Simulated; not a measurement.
Results of a calculation; reference values are marked as such.
Question: These are the eigenvalues of the occupied orbitals of an atom or ion with whole-number occupations (hartree). Code: a radial shooting solver on a logarithmic mesh with Libxc functionals. Model: scalar-relativistic Kohn-Sham, exchange-only B88, spin-polarised, spherical densities, finite nucleus; Fermi nuclear charge, rms radius of each element as measured or else 0.836 A^(1/3) + 0.57 fm.

orbital  eigenvalue
1s up     -3551.493
1s down   -3551.458
2s up     -666.5730
2s down   -666.5518
2p up     -571.4031
2p down   -571.3721
3s up     -182.8636
3s down   -182.7865
3p up     -155.8237
3p down   -155.7426
3d up     -129.5199
3d down   -129.4516
4s up     -62.65773
4s down   -62.50996
4p up     -53.63733
4p down   -53.49396
4d up     -43.63250
4d down   -43.49284
4f up     -32.75715
4f down   -32.61581
5f up     -18.20746

Which element is it, and in what charge state? The configuration may be excited. Open shells, if any, are filled with parallel spins first.

Answer: Z = 85, astatine, charge +26: At26+ in [Ar] 3d10 4s2 4p5 4d10 4f13 5f1. The list shows which subshells hold electrons but not how many an open one holds; the 1s level, -3551.5 hartree, gives Z - s = 84.3 by -(Z - s)^2/2, which with screening and relativity narrows Z to a few neighbours, and the depths of the outer levels then fix element, charge and occupations together.

The run behind this took 0.3 s (wall time) on one thread (processor not recorded).
